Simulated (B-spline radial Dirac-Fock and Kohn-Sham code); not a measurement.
Kohn-Sham estimates against Dirac-Fock for the levels of At¹³⁺

System: At¹³⁺, configuration 1s2 2s2 2p6 3s2 3p6 3d10 4s2 4p6 4d10 4f14 5s2 5p6 5d4.

The density-functional columns are spherical, spin-unpolarised Dirac-Kohn-Sham results without Breit or QED terms: −ε is minus the orbital energy of the initial state and ΔSCF the difference of two total energies. The reference in the last column comes from Dirac-Fock (average of configuration) total-energy differences with a finite nucleus, the Breit interaction including its frequency dependence, and self-energy and vacuum-polarisation corrections. All numbers are from an atomic code on a B-spline grid, in eV; a selection of levels is shown. For the 1s level of heavy atoms much of the gap between ΔSCF and the reference is the Breit and QED part, -558.9 eV here; for other levels the error of the functional can be larger.

| level | LDA −ε | LDA ΔSCF | Dirac-Fock |
| --- | --- | --- | --- |
| K (1s) | 95840.7 | 96526.9 | 95977.0 |
| L1 (2s) | 17559.8 | 17695.2 | 17744.7 |
| L2 (2p1/2) | 16910.7 | 17084.7 | 17034.2 |
| L3 (2p3/2) | 14313.5 | 14456.0 | 14464.0 |
| M1 (3s) | 4463.1 | 4508.4 | 4572.9 |
| M2 (3p1/2) | 4166.2 | 4214.8 | 4254.7 |
| M3 (3p3/2) | 3580.5 | 3624.0 | 3669.2 |
| M4 (3d3/2) | 3092.0 | 3143.2 | 3157.0 |
| M5 (3d5/2) | 2968.7 | 3018.0 | 3035.8 |
| N1 (4s) | 1229.4 | 1253.2 | 1294.6 |
| N2 (4p1/2) | 1098.7 | 1122.5 | 1154.4 |
| N3 (4p3/2) | 951.6 | 974.1 | 1006.6 |
| N4 (4d3/2) | 738.3 | 760.6 | 779.0 |
| N5 (4d5/2) | 710.8 | 732.7 | 751.4 |
| N6 (4f5/2) | 432.1 | 454.1 | 453.6 |
| N7 (4f7/2) | 425.5 | 447.3 | 447.2 |
| O1 (5s) | 410.1 | 424.1 | 431.4 |
| O2 (5p1/2) | 361.3 | 374.9 | 375.7 |
| O3 (5p3/2) | 327.5 | 340.2 | 342.1 |
| O4,5 (5d) | 250.3 | 261.7 | 260.1 |

Values without a named source are computed, but for edge energies of neutral atoms, which are taken from tables.
